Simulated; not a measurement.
All-electron atom: the uranium ion U25+ in [Kr] 4d10 4f14 5s2 5p5 (the NIST ground configuration).

Method: scalar-relativistic Kohn-Sham, LB94 model potential, spin-polarised, spherical densities, finite nucleus; open shells are filled with parallel spins first (spin-orbit coupling, left out, can overturn this in heavy ions); Fermi nuclear charge, rms radius 5.8571 fm; computed with a radial shooting solver on a logarithmic mesh with Libxc functionals.

Energy parts (hartree):
kinetic: 32662.0484
electron-nucleus: -68655.6716
Hartree: 8722.9013
(The LB94 potential has no energy functional, so no total or exchange-correlation energy is given.)

Orbitals (lengths in bohr, moments of r in powers of bohr; <r^-3> diverges for s and p1/2; r(90%) holds 90 % of the orbital's charge):
orbital  occ.  eigenvalue (hartree)  r(90%)  <r^-3>
1s up       1             -4296.972  0.0252       -
1s down     1             -4296.971  0.0252       -
2s up       1             -823.7021  0.0894       -
2s down     1             -823.6948  0.0894       -
2p up       3             -689.0762  0.0872   47790
2p down     3             -689.0662  0.0872   47790
3s up       1             -225.5866   0.217       -
3s down     1             -225.5786   0.217       -
3p up       3             -188.1807   0.227   11610
3p down     3             -188.1729   0.227   11610
3d up       5             -155.6464   0.213    1293
3d down     5             -155.6401   0.213    1293
4s up       1             -74.26617   0.456       -
4s down     1             -74.25785   0.456       -
4p up       3             -62.00888   0.494    3069
4p down     3             -62.00427   0.494    3068
4d up       5             -49.64001   0.522   314.4
4d down     5             -49.63853   0.522   314.2
4f up       7             -36.56481   0.532   71.81
4f down     7             -36.56344   0.532   71.77
5s up       1             -32.73440   0.879       -
5s down     1             -32.72832   0.878       -
5p up       3             -28.45573   0.962   907.3
5p down     2             -28.43674   0.961   912.3

The highest occupied level is 5p down at -773.80 eV. The density falls to 0.001 e/bohr^3 at r = 1.54 bohr. Summed over all electrons, <r^2> = 8.382 bohr^2, which gives a Langevin (diamagnetic) susceptibility term of -6.64 x 10^-6 cm^3/mol. The electron density at the nucleus is 6.776e+06 e/bohr^3 (large components only). Spin moment in Bohr magnetons: 1. The spin density at the nucleus is -21.70 e/bohr^3 (1s -8.78, 2s 9.32, 3s 4.99, 4s 8.61, 5s -35.85). For comparison, the ionisation energy in NIST's Atomic Spectra Database is 770 eV (theoretical). In exact Kohn-Sham theory the highest level is minus the ionisation energy; the functional's error, spin-orbit coupling or QED terms that a run lacks, the filling of open shells and the uncertainty of a tabulated value can all part the two.

Run time: the calculation behind this took 0.26 s on one thread (processor not recorded).
